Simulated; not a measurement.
The numbers below are computed, except where a source is named.
Correlation energies from several functionals, in hartree. Species: H 1s1; Mc [Rn] 5f14 6d10 7s2 7p3. Code: a radial shooting solver on a logarithmic mesh with Libxc functionals. Model: non-relativistic Kohn-Sham, r2SCAN, spin-polarised, spherical densities, point nucleus; meta-GGA in the generalised Kohn-Sham scheme. Every spin shell is full or empty, so the densities are truly spherical. Functionals are evaluated on that one density, not self-consistently.

[
 {"functional": "PW92", "H": "-0.022090", "Mc": "-12.517"},
 {"functional": "VWN5", "H": "-0.022049", "Mc": "-12.565"},
 {"functional": "PZ", "H": "-0.022232", "Mc": "-12.534"},
 {"functional": "Wigner", "H": "0", "Mc": "-6.1781"},
 {"functional": "Chachiyo", "H": "-0.022113", "Mc": "-12.395"},
 {"functional": "PBE", "H": "-0.0058248", "Mc": "-7.6202"},
 {"functional": "PBEsol", "H": "-0.0077917", "Mc": "-8.4614"},
 {"functional": "LYP", "H": "0", "Mc": "-6.3898"},
 {"functional": "PW91", "H": "-0.0064440", "Mc": "-8.1384"},
 {"functional": "AM05", "H": "-0.019313", "Mc": "-11.885"},
 {"functional": "OP (B88)", "H": "0", "Mc": "-6.3050"},
 {"functional": "TPSS", "H": "0", "Mc": "-7.6123"},
 {"functional": "revTPSS", "H": "0", "Mc": "-7.6651"},
 {"functional": "r2SCAN", "H": "0", "Mc": "-7.6660"},
 {"functional": "B95", "H": "0", "Mc": "-9.5387"}
]

Timing: of two timed runs behind this, the shorter needed 0.13 s of wall time and the longer 0.71 s, on one thread (processor not recorded).
